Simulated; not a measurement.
`BC[SiH2]N=C=C` + `[NH2][AlH2]` → `BC[SiH2][NH][AlH2]` + `C=C=N`  (ligand exchange at the Si–N bond)

Isolated molecules relaxed with PBE0-D4/def2-TZVP; ΔE leaves out vibrations. CCSD(T)/CBS adds triple-zeta CCSD(T) − MP2 to the extrapolated MP2 energy (def2 sets, frozen cores). This one scheme is used for every species. DFT in def2-TZVPP. B3LYP here is the variant with VWN-RPA as its local correlation; programs differ in this. Each species was taken in one conformer, which may not be the lowest.

```json
{"level": "B3LYP-D4", "ΔE (kJ/mol)": "13.0"}
{"level": "ωB97X-V", "ΔE (kJ/mol)": "10.1"}
{"level": "ωB97M-V", "ΔE (kJ/mol)": "9.4"}
{"level": "B2PLYP", "ΔE (kJ/mol)": "13.4"}
{"level": "r2SCAN", "ΔE (kJ/mol)": "11.3"}
{"level": "HF/def2-TZVPP", "ΔE (kJ/mol)": "15.7"}
{"level": "MP2/def2-QZVPP", "ΔE (kJ/mol)": "14.7"}
{"level": "SCS-MP2/def2-QZVPP", "ΔE (kJ/mol)": "13.3"}
```

(1) What does CCSD(T)/CBS give? (Best estimate.)

Largest T1 diagnostic among the species: 0.015.

Answers

(1) The program gave: +9.0 kJ/mol. The listed levels differ from it by 4.0, 1.1, 0.4, 4.4, 2.3, 6.7, 5.7, 4.3 kJ/mol.

CCSD(T)/CBS has its own doubt, a few kJ/mol and more with outer-core shells, so smaller differences from it don't rank the levels.

Wall times of runs on species here (6 to 14 atoms): PBE0-D4/def2-TZVPP single point (4 runs), 0.6 to 4.4 s each; CCSD(T)/def2-TZVPP single point (4 runs), 4.2 s to 19 min each. They ran on 2 to 4 threads of Arm Neoverse V1 or Arm Neoverse V2 (where recorded). Some hosts were shared, so the times are rough. The program was a development build.
